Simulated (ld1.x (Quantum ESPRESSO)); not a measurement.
PW91 PAW dataset for rhenium, scalar-relativistic all-electron reference.

rhenium (Re), PAW, made with ld1.x (Quantum ESPRESSO) 7.5 (PW91, scalar-relativistic). Core [Kr] 4d10 4f14 5s2, reference 5p6 5d5 6s0 6p0 (charge +2). Waves: 6s (bound, empty): rcut 2.05, rcutus 2.60 bohr; 6s channel at 0.2 Ry: rcut 2.05, rcutus 2.60 bohr; 5p (bound): rcut 1.95, rcutus 2.10 bohr; 6p (bound, empty): rcut 1.95, rcutus 2.10 bohr; 5d (bound): rcut 1.45, rcutus 1.95 bohr; 5d channel at -0.5 Ry: rcut 1.45, rcutus 1.95 bohr. Local part: all-electron potential smoothed inside 1.55 bohr (lloc = -1). Core correction: Bessel-smoothed model core inside 1.15 bohr. Augmentation charge: PSQ, inside the norm-conserving radii.

All-electron outer shells of the reference configuration (PW91, scalar-relativistic, ld1.x):

```
shell  level (eV)  outermost node (bohr)  outermost maximum (bohr)
   5p      -63.74                   0.56                      1.06
   4f      -59.03                      –                      0.41
   5d      -21.49                   0.62                      1.41
   6s      -20.15                   1.23                      2.39
   6p      -13.49                   1.46                      3.03
```

What the tests gave:

| Item | Value |
| --- | --- |
| Ghost test | ghost state, extra bound levels that the all-electron valence spectrum of the same l lacks: s at -190.0 eV (p not tested); a true bound ghost makes a file unfit for plane-wave use (spherical-Bessel basis up to 400 Ry, 20 bohr box) |
| Largest excitation error | -9.7 meV (all-electron minus pseudo) for 5p6 5d4 6s0 6p0, out of 7 test configurations |
| Lowest eigenvalue of the overlap operator | -0.18 (p channel); it is negative, so in a basis up to 400 Ry S is not positive definite and the file is unfit for use |
| Density cutoff estimated by the generator | 217 Ry |

Note: ghost state, extra bound levels that the all-electron valence spectrum of the same l lacks: s at -190.0 eV (p not tested). A true bound ghost makes a file unfit for plane-wave use. Its overlap operator is not positive definite in a basis up to 400 Ry (lowest eigenvalue p -0.18), so the file is unfit for use: the generalised eigenproblem breaks down once the basis is large enough, and its test numbers describe a broken file.

Generation and tests took about 2.7 s on one core of a shared server CPU.
